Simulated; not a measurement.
Values are calculated unless marked as measured or tabulated.
The berkelium ion Bk3+, configuration [Rn] 5f7 6d1 (not the ground configuration). Code: a radial shooting solver on a logarithmic mesh with Libxc functionals. Model: scalar-relativistic Kohn-Sham, PBEsol, spin-unpolarised, spherical densities, point nucleus.

Radial electron density D(r) = 4 pi r^2 rho(r):

| r (bohr) | D(r) (e/bohr) |
|---|---|
| 0.002364 | 76.24 |
| 0.002752 | 87.42 |
| 0.003204 | 98.99 |
| 0.003729 | 110.5 |
| 0.004342 | 121.3 |
| 0.005054 | 130.6 |
| 0.005884 | 137.7 |
| 0.00685 | 141.9 |
| 0.007975 | 142.7 |
| 0.009284 | 140.1 |
| 0.01081 | 135.1 |
| 0.01258 | 129.2 |
| 0.01465 | 124.9 |
| 0.01705 | 124.9 |
| 0.01985 | 131.4 |
| 0.02311 | 145.0 |
| 0.0269 | 163.3 |
| 0.03132 | 181.3 |
| 0.03646 | 192.5 |
| 0.04245 | 192.1 |
| 0.04941 | 180.1 |
| 0.05753 | 163.7 |
| 0.06697 | 153.8 |
| 0.07796 | 158.3 |
| 0.09076 | 174.4 |
| 0.1057 | 187.6 |
| 0.123 | 182.5 |
| 0.1432 | 157.6 |
| 0.1667 | 129.4 |
| 0.1941 | 118.7 |
| 0.2259 | 128.2 |
| 0.263 | 138.8 |
| 0.3062 | 129.7 |
| 0.3565 | 100.3 |
| 0.415 | 69.02 |
| 0.4831 | 51.71 |
| 0.5624 | 47.37 |
| 0.6547 | 45.16 |
| 0.7622 | 38.56 |
| 0.8874 | 29.44 |
| 1.033 | 21.80 |
| 1.203 | 16.72 |
| 1.4 | 12.90 |
| 1.63 | 9.265 |
| 1.897 | 5.847 |
| 2.209 | 3.167 |
| 2.572 | 1.472 |
| 2.994 | 0.5986 |
| 3.485 | 0.2184 |
| 4.057 | 0.07149 |
| 4.723 | 0.02003 |
| 5.499 | 0.004433 |
| 6.401 | 0.0007146 |

D(r) has 4 maxima, at r = 0.00766, 0.0392, 0.110, 0.267 bohr, and minima at 0.0159, 0.0691, 0.193 bohr, inside which lie 1.83, 10.77, 30.17 electrons.

Run time: the run behind this took 0.2 s on one thread (processor not recorded).
